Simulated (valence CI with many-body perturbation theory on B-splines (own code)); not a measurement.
## Sensitivity of CI+MBPT for Ra82+

Computed by configuration interaction combined with many-body perturbation theory (CI+MBPT): four valence electrons over a frozen Dirac-Fock core [He], radial functions for each j: 6 s, 6 p, 5 d, 3 f, 1 g, with the one-electron correlation potential Σ1 (screened to all orders), the two-electron term Σ2, the three-electron term Σ3, Breit, model QED; selected single and double excitations, second order for the rest, scaled by the run's own slope (own B-spline code, finite nucleus).

No measured spectrum was set against this ion. As an estimate, large intervals hold to a few tenths of a per cent, small ones and those within an open d or f shell to about a per cent.

The reference run has the lowest level (2s^2 2p1/2^2) J=0 and an ionisation energy of 27832.3 eV. Its largest variational space holds 7320 state functions.

Levels are named by their leading jj configuration (3d3/2^4 stands for four electrons in 3d with j = 3/2), which in mixed levels can hold well under half, so a name can repeat and another be missing. Letters in brackets count levels of one name in rising energy.

Changed runs:
A. orbitals per symmetry with explicit Σ2 and valence Breit (the others get mean screening factors) 5 → 2
B. scale of Σ1 1 → 0; cutoff of virtual states (hartree) 15488 → 12330
C. size limit of the variational space 10000 → 3000
D. correlating orbitals by l 3 3 3 2 1 → 2 2 1 1 0; natural orbitals for correlation on → off (bad on purpose)

Excitation energies of the reference run in eV, and shifts in cm⁻¹:

| Level | Reference | A | B | C | D |
| --- | --- | --- | --- | --- | --- |
| (2s^2 2p1/2 2p3/2) J=1 | 3207.9 | -2122 | -3067 | -4.1 | -7052 |
| (2s^2 2p1/2 2p3/2) J=2 | 3225.2 | -2484 | -3068 | -6.4 | -5900 |
| (2s 2p1/2^2 2p3/2) J=2 | 3615.3 | -1176 | +782 | -5.4 | -4785 |
| (2s 2p1/2^2 2p3/2) J=1 | 3727.3 | -140 | +777 | -11 | +124 |
| (2s^2 2p3/2^2) J=2 | 6474.5 | -3087 | -6105 | -4.5 | -10528 |
| (2s^2 2p3/2^2) J=0 | 6556.1 | -1324 | -6117 | -0.1 | -8704 |
| (2s 2p1/2 2p3/2^2) J=2 [a] | 6789.8 | -2833 | -2277 | -4.1 | -12744 |
| (2s 2p1/2 2p3/2^2) J=3 | 6836.5 | -3875 | -2280 | -3.1 | -9972 |
| (2s 2p1/2 2p3/2^2) J=0 | 6925.4 | -383 | -2292 | 0 | -6582 |
| (2s 2p1/2 2p3/2^2) J=1 [a] | 6953.9 | -2252 | -2286 | -8.1 | -6405 |
| (2s 2p1/2 2p3/2^2) J=2 [b] | 6960.0 | -2529 | -2286 | -6.9 | -4745 |
| (2s 2p1/2 2p3/2^2) J=1 [b] | 6966.4 | -1238 | -2294 | -8.5 | -5462 |
| Ionisation energy (eV) | 27832.3 | -0.5 | -0.7 | 0 | -2.3 |

Cost: 5 timed runs behind this took 3.3 to 5.4 s of wall time each (median 4.3 s), on one thread of Arm Neoverse V2. The hosts were shared with other jobs, which can slow a run.
